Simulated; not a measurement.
Species: Ra2+. Configuration: [Rn].

Calculated with a radial shooting solver on a logarithmic mesh with Libxc functionals: scalar-relativistic Kohn-Sham, SCAN, spin-polarised, spherical densities, finite nucleus; meta-GGA in the generalised Kohn-Sham scheme; Fermi nuclear charge, rms radius 5.7211 fm.

Energy parts (hartree):
| part | energy |
|---|---|
| total | -24966.2209 |
| kinetic | 28834.2213 |
| electron-nucleus | -62725.4822 |
| Hartree | 9362.5570 |
| exchange-correlation | -437.5169 |

Orbitals (lengths in bohr, moments of r in powers of bohr):
| orbital | occ. | eigenvalue (hartree) | <r> |
|---|---|---|---|
| 1s | 2 | -3831.106 | 0.01456 |
| 2s | 2 | -705.7233 | 0.06118 |
| 2p | 6 | -594.8077 | 0.05639 |
| 3s | 2 | -175.9602 | 0.1577 |
| 3p | 6 | -144.6522 | 0.1610 |
| 3d | 10 | -115.4831 | 0.1464 |
| 4s | 2 | -43.79938 | 0.3437 |
| 4p | 6 | -33.51260 | 0.3683 |
| 4d | 10 | -22.46120 | 0.3841 |
| 4f | 14 | -10.56267 | 0.3878 |
| 5s | 2 | -9.49262 | 0.7330 |
| 5p | 6 | -6.42889 | 0.8255 |
| 5d | 10 | -3.03769 | 0.9954 |
| 6s | 2 | -1.76338 | 1.682 |
| 6p | 6 | -1.07105 | 2.053 |

The highest occupied level is 6p at -29.145 eV. Summed over all electrons, <r^2> = 57.68 bohr^2, which gives a Langevin (diamagnetic) susceptibility term of -45.7 x 10^-6 cm^3/mol. For comparison, the ionisation energy in NIST's Atomic Spectra Database is 31 eV (theoretical). In exact Kohn-Sham theory the highest level is minus the ionisation energy, but local and semilocal functionals leave it too shallow, through self-interaction and a potential that decays too fast; potentials with the right tail come closer.

Beside tabulated values, note that scalar-relativistic runs lack spin-orbit coupling.

Timing: the calculation behind this took 0.4 s on one thread (processor not recorded).
